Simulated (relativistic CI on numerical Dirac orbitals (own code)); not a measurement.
**What each ingredient does to the levels of Db38+**

Base calculation: Dirac-Coulomb-Breit CI, orbitals from a KLI potential per configuration, model QED (radiative potential, 1s self-energy scaled to tabulated hydrogen-like ionisation energies), unscaled Slater integrals.

Configuration list (outside the closed core [Kr] 4d10): 4f14 5s2 5p5, 4f14 5s 5p6, 4f14 5s2 5p4 5d, 4f14 5s2 5p4 5f, 4f14 5s 5p5 5d, 4f14 5s2 5p4 5g, 4f14 5s 5p5 5f, 4f13 5s2 5p6, 4f14 5s2 5p3 5d 5f, 4f14 5p6 5d, 4f14 5s2 5p4 6s, 4f14 5s 5p5 5g, 4f14 5s 5p4 5d2. Double excitations out of closed p, d and f shells are left out; levels of such configurations are missing from the list, as are those of other unlisted configurations, and high levels can miss mixing partners.

The lowest level and the first level of each name with at least 55 % of one term (blank where a level has no safe partner in the second run):

```csv
Level,Base (eV),Shift (eV)
4f14 5s2 5p5 2P°_3/2,0.000,0.000
4f14 5s2 5p4 5d 2D_3/2,150.130,
4f14 5s2 5p5 2P°_1/2,167.100,-167.100
4f14 5s2 5p4 5d 4F_9/2,169.097,-40.013
4f14 5s2 5p4 5d 2P_1/2,172.323,-42.858
4f14 5s 5p6 2S_1/2,266.807,-192.019
4f14 5s2 5p4 5d 4D_1/2,302.032,
4f14 5s2 5p4 5d 2G_7/2,309.776,
4f14 5s2 5p4 5d 2G_9/2,337.917,-203.949
4f14 5s2 5p4 5f 4D°_1/2,357.650,-36.362
4f14 5s2 5p4 5f 4G°_11/2,364.650,-46.856
4f14 5s2 5p4 5f 2F°_7/2,371.455,
4f14 5s 5p5 5d 4P°_1/2,405.281,-198.427
4f14 5s 5p5 5d 4P°_3/2,409.830,-202.977
```

At this charge energies of transitions that change n are usually good to better than 1 %, and those within a shell (Δn = 0) to a few per cent.

(1) One thing was changed in a second run, which moved the levels as shown. Which?
A. configuration mixing switched off
B. Breit term removed
C. QED terms removed
D. non-relativistic limit

Results:

(1) D. Non-relativistic limit. Without relativity the fine structure collapses and s electrons lose their extra binding.

LS names give the leading component of a level, which can be under half, so a name can repeat, a term be missing and a line seem to break the LS rules.

Run times: of two timed runs behind this, the shorter took 0.76 s of wall time and the longer 1.2 s, on one thread of Arm Neoverse V1. The hosts were shared with other jobs.
